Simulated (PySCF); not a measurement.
ClGe, charge +1, singlet, at a GFN2-xTB geometry (a state made from the parent by changing its charge), with bond 2-1 at 2.4 times its length; CASSCF(4,4)/cc-pVDZ (PySCF).

Input for PySCF:
```python
from pyscf import gto, scf, mcscf
import numpy

mol = gto.Mole()
mol.atom = '''
    Cl   -0.000000   -0.000000   -1.317027
    Ge    0.000000    0.000000    3.523047
'''
mol.basis = 'cc-pvdz'
mol.charge = 1
mol.spin = 0
mol.verbose = 4
mol.build()

mf = scf.RHF(mol)
mf.kernel()
mc = mcscf.CASSCF(mf, 4, 4)
mc.fix_spin_(ss=0.0)
mc.kernel()
occ = numpy.linalg.eigvalsh(mc.fcisolver.make_rdm1(mc.ci, mc.ncas, mc.nelecas))[::-1]
ss = mc.fcisolver.spin_square(mc.ci, mc.ncas, mc.nelecas)[0]
print('natural occupations', occ.round(4), ' <S^2>', round(ss, 4))
```

Task: Predict the main parts of the log of this PySCF run.

Result: 
```
PySCF version 2.14.0

[INPUT] verbose = 4
[INPUT] num. atoms = 2
[INPUT] num. electrons = 48
[INPUT] charge = 1
[INPUT] spin (= nelec alpha-beta = 2S) = 0
[INPUT] symmetry False subgroup None
[INPUT] Mole.unit = angstrom
[INPUT] Symbol           X                Y                Z      unit          X                Y                Z       unit  Magmom
[INPUT]  1 Cl     0.000000000000   0.000000000000  -1.317027000000 AA    0.000000000000   0.000000000000  -2.488820328658 Bohr   0.0
[INPUT]  2 Ge     0.000000000000   0.000000000000   3.523047000000 AA    0.000000000000   0.000000000000   6.657593953971 Bohr   0.0

nuclear repulsion = 59.4768598043088
number of shells = 11
number of NR pGTOs = 118
number of NR cGTOs = 45
basis = cc-pvdz
ecp = {}

******** <class 'pyscf.scf.hf.RHF'> ********
method = RHF
initial guess = minao
damping factor = 0
level_shift factor = 0
DIIS = <class 'pyscf.scf.diis.CDIIS'>
diis_start_cycle = 1
diis_space = 8
diis_damp = 0
SCF conv_tol = 1e-09
SCF conv_tol_grad = None
SCF max_cycles = 50
direct_scf = True
direct_scf_tol = 1e-13
Set gradient conv threshold to 3.16228e-05
Initial guess from minao.
init E= -2533.68847062073
  HOMO = -0.435677665686165  LUMO = -0.0531902412991297  gap/eV = 10.40801
cycle= 1 E= -2534.15942229833  delta_E= -0.471  |g|= 0.421  |ddm|= 0.822
  HOMO = -0.465589827926874  LUMO = -0.273084415963547  gap/eV = 5.23834
cycle= 2 E= -2527.02825065694  delta_E= 7.13  |g|= 1.78  |ddm|= 3.15
  HOMO = -0.484307232508695  LUMO = -0.336975189408826  gap/eV = 4.00911
cycle= 3 E= -2534.20095947174  delta_E= -7.17  |g|= 0.271  |ddm|= 3.08
  HOMO = -0.408476794717854  LUMO = -0.351207805579045  gap/eV = 1.55837
cycle= 4 E= -2527.74411389428  delta_E= 6.46  |g|= 2.16  |ddm|= 2.99
  HOMO = -0.41450661134719  LUMO = -0.343487395495774  gap/eV = 1.93253
cycle= 5 E= -2527.66378248783  delta_E= 0.0803  |g|= 2.12  |ddm|= 0.0509
  HOMO = -0.411189135249231  LUMO = -0.350051371050712  gap/eV = 1.66364
cycle= 6 E= -2527.85572222493  delta_E= -0.192  |g|= 2.25  |ddm|= 0.11
  HOMO = -0.40496492878032  LUMO = -0.371397150058326  gap/eV = 0.91343
cycle= 7 E= -2528.48847667108  delta_E= -0.633  |g|= 2.54  |ddm|= 0.291
  HOMO = -0.405389701942193  LUMO = -0.370983754641566  gap/eV = 0.93623
cycle= 8 E= -2528.44714923203  delta_E= 0.0413  |g|= 2.53  |ddm|= 0.0236
  HOMO = -0.479114700419478  LUMO = -0.361487396264381  gap/eV = 3.20080
cycle= 9 E= -2534.21357465267  delta_E= -5.77  |g|= 0.255  |ddm|= 2.85
  HOMO = -0.533453662337968  LUMO = -0.33007316246285  gap/eV = 5.53427
cycle= 10 E= -2534.19129654263  delta_E= 0.0223  |g|= 0.348  |ddm|= 0.171
  HOMO = -0.419963817039872  LUMO = -0.374187739775442  gap/eV = 1.24563
cycle= 11 E= -2528.30389354662  delta_E= 5.89  |g|= 2.51  |ddm|= 2.91
  HOMO = -0.418042090144394  LUMO = -0.375740120122836  gap/eV = 1.15110
cycle= 12 E= -2528.43189674326  delta_E= -0.128  |g|= 2.56  |ddm|= 0.0637
  HOMO = -0.42937391838053  LUMO = -0.348882785899887  gap/eV = 2.19028
cycle= 13 E= -2527.71554599917  delta_E= 0.716  |g|= 2.22  |ddm|= 0.334
  HOMO = -0.423963991475528  LUMO = -0.363144499673532  gap/eV = 1.65498
cycle= 14 E= -2527.98204900994  delta_E= -0.267  |g|= 2.37  |ddm|= 0.137
  HOMO = -0.426283714347153  LUMO = -0.356396357618677  gap/eV = 1.90173
cycle= 15 E= -2527.83806964447  delta_E= 0.144  |g|= 2.29  |ddm|= 0.0717
  HOMO = -0.425090324529726  LUMO = -0.358160977200507  gap/eV = 1.82124
cycle= 16 E= -2527.89842469523  delta_E= -0.0604  |g|= 2.32  |ddm|= 0.0317
  HOMO = -0.428128411537217  LUMO = -0.350644973186992  gap/eV = 2.10843
cycle= 17 E= -2527.76592771436  delta_E= 0.132  |g|= 2.25  |ddm|= 0.0677
  HOMO = -0.425491479213856  LUMO = -0.358544931552644  gap/eV = 1.82171
cycle= 18 E= -2534.22749351906  delta_E= -6.46  |g|= 0.195  |ddm|= 2.93
  HOMO = -0.402890274430788  LUMO = -0.381197060699747  gap/eV = 0.59030
cycle= 19 E= -2533.2669488321  delta_E= 0.961  |g|= 1.67  |ddm|= 1.84
  HOMO = -0.459110629955194  LUMO = -0.361065634980649  gap/eV = 2.66794
cycle= 20 E= -2534.25552659776  delta_E= -0.989  |g|= 0.192  |ddm|= 1.63
  HOMO = -0.464123515401436  LUMO = -0.352253446137123  gap/eV = 3.04414
cycle= 21 E= -2534.2694856513  delta_E= -0.014  |g|= 0.165  |ddm|= 0.134
  HOMO = -0.481914948010757  LUMO = -0.333440852886495  gap/eV = 4.04019
cycle= 22 E= -2534.28617849088  delta_E= -0.0167  |g|= 0.104  |ddm|= 0.228
  HOMO = -0.484261644120977  LUMO = -0.332086737941719  gap/eV = 4.14089
cycle= 23 E= -2534.28341180041  delta_E= 0.00277  |g|= 0.125  |ddm|= 0.0405
  HOMO = -0.461675274298284  LUMO = -0.348927864073177  gap/eV = 3.06801
cycle= 24 E= -2534.29107481615  delta_E= -0.00766  |g|= 0.0251  |ddm|= 0.185
  HOMO = -0.458208175439256  LUMO = -0.350965686980835  gap/eV = 2.91822
cycle= 25 E= -2534.29141039444  delta_E= -0.000336  |g|= 0.00341  |ddm|= 0.035
  HOMO = -0.457843761417305  LUMO = -0.351026701570233  gap/eV = 2.90664
cycle= 26 E= -2534.2913724997  delta_E= 3.79e-05  |g|= 0.0103  |ddm|= 0.0128
  HOMO = -0.458255318841248  LUMO = -0.350576355784843  gap/eV = 2.93009
cycle= 27 E= -2534.29141766772  delta_E= -4.52e-05  |g|= 0.00736  |ddm|= 0.0125
  HOMO = -0.45795400970853  LUMO = -0.350286319379048  gap/eV = 2.92979
cycle= 28 E= -2534.29150252724  delta_E= -8.49e-05  |g|= 0.00745  |ddm|= 0.0628
  HOMO = -0.458391743990845  LUMO = -0.349570648806266  gap/eV = 2.96117
cycle= 29 E= -2534.29154024058  delta_E= -3.77e-05  |g|= 0.00365  |ddm|= 0.0484
  HOMO = -0.458854868316646  LUMO = -0.349737773635022  gap/eV = 2.96923
cycle= 30 E= -2534.29152845574  delta_E= 1.18e-05  |g|= 0.00261  |ddm|= 0.0488
  HOMO = -0.458686073232605  LUMO = -0.349563900485317  gap/eV = 2.96937
cycle= 31 E= -2534.29155066532  delta_E= -2.22e-05  |g|= 0.000456  |ddm|= 0.03
  HOMO = -0.458632235813044  LUMO = -0.349510044878238  gap/eV = 2.96937
cycle= 32 E= -2534.29155106562  delta_E= -4e-07  |g|= 0.000289  |ddm|= 0.00934
  HOMO = -0.458652012967915  LUMO = -0.349536334266548  gap/eV = 2.96919
cycle= 33 E= -2534.29155132498  delta_E= -2.59e-07  |g|= 3.76e-05  |ddm|= 0.00408
  HOMO = -0.458649936971055  LUMO = -0.349533603357211  gap/eV = 2.96921
cycle= 34 E= -2534.29155132999  delta_E= -5e-09  |g|= 7.28e-06  |ddm|= 0.00042
  HOMO = -0.458649358546365  LUMO = -0.349531730919963  gap/eV = 2.96924
cycle= 35 E= -2534.29155132961  delta_E= 3.77e-10  |g|= 1.3e-05  |ddm|= 0.000248
  HOMO = -0.458654474985688  LUMO = -0.349529489318171  gap/eV = 2.96944
Extra cycle  E= -2534.29155132852  delta_E= 1.09e-09  |g|= 4.97e-05  |ddm|= 8.8e-05
converged SCF energy = -2534.29155132852

******** <class 'pyscf.mcscf.mc1step.CASSCF'> ********
CAS (2e+2e, 4o), ncore = 22, nvir = 19
max_cycle_macro = 50
max_cycle_micro = 4
conv_tol = 1e-07
conv_tol_grad = None
orbital rotation max_stepsize = 0.02
orbital rotation threshold for CI restart = 0.01
augmented hessian ah_max_cycle = 30
augmented hessian ah_conv_tol = 1e-12
augmented hessian ah_linear dependence = 1e-14
augmented hessian ah_level shift = 1e-08
augmented hessian ah_start_tol = 2.5
augmented hessian ah_start_cycle = 3
augmented hessian ah_grad_trust_region = 3
kf_trust_region = 3
kf_interval = 4
ci_response_space = 4
ci_grad_trust_region = 3
with_dep4 0
natorb = False
canonicalization = True
sorting_mo_energy = False
ao2mo_level = 2
internal_rotation = False
******** <class 'pyscf.fci.addons.SpinPenaltyFCISolver'> ********
max. cycles = 50
conv_tol = 1e-08
davidson only = True
linear dependence = 1e-12
level shift = 0.001
max iter space = 12
nroots = 1
pspace_size = 400
spin = None
CASCI E = -2534.46381301875  S^2 = 0.0000000
Set conv_tol_grad to 0.000316228
macro iter   1 ( 12 JK    4 micro), CASSCF E = -2534.48362412647  dE = -1.98111077e-02  S^2 = 0.0000000
               |grad[o]|=0.184  |grad[c]|=0.0195  |ddm|=0.000625  |maxRot[o]|=0.104
macro iter   2 (  7 JK    3 micro), CASSCF E = -2534.48362581913  dE = -1.69265559e-06  S^2 = 0.0000000
               |grad[o]|=0.00158  |grad[c]|=2.39e-06  |ddm|=1.57e-05  |maxRot[o]|=0.000611
macro iter   3 (  1 JK    1 micro), CASSCF E = -2534.48362581913  dE =  0.00000000e+00  S^2 = 0.0000000
               |grad[o]|=9.44e-06  |grad[c]|=8.03e-07  |ddm|=    0  |maxRot[o]|=    0
1-step CASSCF converged in   3 macro ( 20 JK   8 micro) steps
CASSCF canonicalization
Density matrix diagonal elements [1.3600546  1.36004453 0.6399474  0.63995347]
CASSCF energy = -2534.48362581913
CASCI E = -2534.48362581913  E(CI) = -4.21695070828218  S^2 = 0.0000000
natural occupations [1.5 1.5 0.5 0.5]  <S^2> 0.0
```
